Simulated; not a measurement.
Reactions of CH8BNSi, SMILES `B[SiH2]CN`.

Gas-phase electronic energies from the program, PBE0-D4/def2-TZVP geometries. CCSD(T)/CBS adds triple-zeta CCSD(T) − MP2 to the extrapolated MP2 energy (def2 sets, frozen cores). This one scheme is used for every species, atoms too. Functionals use def2-TZVPP. B3LYP here is the variant with VWN-RPA as its local correlation; programs differ in this. No spin–orbit coupling; open shells (•) take unrestricted orbitals. Spin–orbit coupling would lower the free atoms: a little for B, C, Si. Each species was taken in one conformer, which may not be the lowest. Close contacts that the SMILES don't draw, and that count in the energies: Cl···B 2.28 Å in `B[SiH2][SiH2]Cl`.

```json
{"reaction": "`B[SiH2]CN` + `F[SiH2]C[SiH2]Cl` → `B[SiH2][SiH2]Cl` + `NCC[SiH2]F`", "CCSD(T)/CBS(def2) (eV)": "0.37"}
{"reaction": "`B[SiH2]CN` + `FC([SiH3])SS` → `BSC(F)[SiH3]` + `NC[SiH2]S`", "CCSD(T)/CBS(def2) (eV)": "?"}
{"reaction": "`B[SiH2]CN` + H₂S → `B[SiH2]CS` + NH₃", "CCSD(T)/CBS(def2) (eV)": "-0.40"}
{"reaction": "`B[SiH2]CN` + `FC([SiH3])S` → `BSC(F)[SiH3]` + `NC[SiH3]`", "CCSD(T)/CBS(def2) (eV)": "-1.25"}
{"reaction": "`B[SiH2]CN` → `CNB[SiH3]`", "CCSD(T)/CBS(def2) (eV)": "-1.90"}
{"reaction": "`B[SiH2]CN` + H₂O → `B[SiH2]O` + CH₃NH₂", "CCSD(T)/CBS(def2) (eV)": "-0.97"}
{"reaction": "`B[SiH2]CN` + `CCO` → `B[SiH2]OCC` + CH₃NH₂", "CCSD(T)/CBS(def2) (eV)": "?"}
{"reaction": "`B[SiH2]CN` + CH₃OH → `CO[SiH2]CN` + BH₃", "CCSD(T)/CBS(def2) (eV)": "-1.19"}
{"reaction": "`B[SiH2]CN` + H–F → `B[SiH2]F` + CH₃NH₂", "CCSD(T)/CBS(def2) (eV)": "?"}
{"reaction": "`B[SiH2]CN` → B• + C• + 8 H• + N• + Si•", "CCSD(T)/CBS(def2) (eV)": "41.26"}
```

Fill in the missing values. (Estimate.)

The calculation gave: `B[SiH2]CN` + `FC([SiH3])SS` → `BSC(F)[SiH3]` + `NC[SiH2]S`: -2.20 eV; `B[SiH2]CN` + `CCO` → `B[SiH2]OCC` + CH₃NH₂: -1.05 eV; `B[SiH2]CN` + H–F → `B[SiH2]F` + CH₃NH₂: -1.45 eV.

Largest T1 diagnostic: 0.014, for `BSC(F)[SiH3]`.

Wall times of runs on species here (2 to 14 atoms): PBE0-D4/def2-TZVPP single point (23 runs), 0.15 to 6 s each; PBE0-D4/def2-TZVP relaxation (23 runs), 0.6 s to 1.7 min each; PBE0-D4/def2-TZVP vibrational analysis (20 runs), 0.8 s to 3.8 min each; CCSD(T)/def2-TZVPP single point (23 runs), 0.25 s to 11 min each. They ran on 2 to 4 threads of various AMD EPYC, Arm Neoverse and Intel Xeon processors (where recorded). Some hosts were shared with other jobs. The program was a development build.
